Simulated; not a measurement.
Reactions of ClH₃O₃Si, SMILES `O[Si](O)(O)Cl`.

Calculated with an electronic-structure code (gas phase, PBE0-D4/def2-TZVP geometries, no zero-point term in ΔE). CCSD(T)/CBS adds triple-zeta CCSD(T) − MP2 to the extrapolated MP2 energy (def2 sets, frozen cores). This one scheme is used for every species. DFT in def2-TZVPP. B3LYP here is the variant with VWN-RPA as its local correlation; programs differ in this. Elements past krypton have def2 core potentials. For Ge, In, Te outer-core shells are correlated without core-valence functions, which leaves a few kJ/mol of doubt a bond. Scalar relativity is left out up to krypton. One conformer a species, not always the lowest. Close contacts that the SMILES don't draw, and that count in the energies: O···In 2.38 Å in `[CH3][In]([F])[O][Si](O)(O)O`.

```json
{"reaction": "`O[Si](O)(O)Cl` + `C[SiH](F)[SiH2]Cl` → `O[Si](O)(Cl)[SiH2]Cl` + `C[SiH](O)F`", "CCSD(T)/CBS(def2) (eV)": "-0.02"}
{"reaction": "`O[Si](O)(O)Cl` + H₂Te → `O[Si](O)(O)[TeH]` + HCl", "CCSD(T)/CBS(def2) (eV)": "0.52"}
{"reaction": "`O[Si](O)(O)Cl` + `N[Si](O)(O)O` → `O[Si](O)(O)N[Si](O)(O)O` + HCl", "CCSD(T)/CBS(def2) (eV)": "0.15"}
{"reaction": "`O[Si](O)(O)Cl` + `C[O][Al]([F])[Cl]` → `O[Si](O)(O)[O][Al]([F])[Cl]` + `CCl`", "CCSD(T)/CBS(def2) (eV)": "-0.73"}
{"reaction": "`O[Si](O)(O)Cl` + `Cl[SiH2][NH][GeH3]` → `O[Si](O)(Cl)N[SiH2]Cl` + `[OH][GeH3]`", "CCSD(T)/CBS(def2) (eV)": "?"}
{"reaction": "`O[Si](O)(O)Cl` + `BO` → `BO[Si](O)(O)O` + HCl", "CCSD(T)/CBS(def2) (eV)": "0.00"}
{"reaction": "`O[Si](O)(O)Cl` + `[CH3][In]([OH])[F]` → `[CH3][In]([F])[O][Si](O)(O)O` + HCl", "CCSD(T)/CBS(def2) (eV)": "?"}
{"reaction": "`O[Si](O)(O)Cl` + `C[SiH](F)Cl` → `O[Si](O)(Cl)[SiH](F)Cl` + CH₃OH", "CCSD(T)/CBS(def2) (eV)": "2.56"}
{"reaction": "`O[Si](O)(O)Cl` + `B[O][AlH][CH3]` → `BO[Si](O)(O)O` + `[CH3][AlH][Cl]`", "CCSD(T)/CBS(def2) (eV)": "-0.31"}
{"reaction": "`O[Si](O)(O)Cl` + `N[SiH2]S[SiH2]N` → `O[SiH](O)O` + `N[SiH2]S[SiH](N)Cl`", "CCSD(T)/CBS(def2) (eV)": "?"}
```

Problem. Fill in the missing values. (Best estimate.)

Solution. Computed: `O[Si](O)(O)Cl` + `Cl[SiH2][NH][GeH3]` → `O[Si](O)(Cl)N[SiH2]Cl` + `[OH][GeH3]`: +0.29 eV; `O[Si](O)(O)Cl` + `[CH3][In]([OH])[F]` → `[CH3][In]([F])[O][Si](O)(O)O` + HCl: -0.72 eV; `O[Si](O)(O)Cl` + `N[SiH2]S[SiH2]N` → `O[SiH](O)O` + `N[SiH2]S[SiH](N)Cl`: -0.03 eV.

Largest T1 diagnostic: 0.016, for `[CH3][In]([OH])[F]`.

Wall-clock times of runs on species here (2 to 16 atoms): PBE0-D4/def2-TZVPP single point (27 runs), 0.2 to 15 s each on 2 to 4 threads, plus one NVIDIA H100 GPU for 7 of the runs; CCSD(T)/def2-TZVPP single point (27 runs), 0.25 s to 4.6 min each on 2 to 4 threads, plus one NVIDIA H100 GPU for 9 of the runs; PBE0-D4/def2-TZVP relaxation (27 runs), 0.65 s to 4.5 min each on 2 to 4 threads, plus one NVIDIA H100 GPU for 9 of the runs; PBE0-D4/def2-TZVP vibrational analysis (21 runs), 1.5 s to 4.1 min each on 2 to 4 threads, plus one NVIDIA H100 GPU for 3 of the runs. They ran on various AMD EPYC, Arm Neoverse and Intel Xeon processors (where recorded). Some hosts and some GPUs were shared with other jobs. The program was a development build.
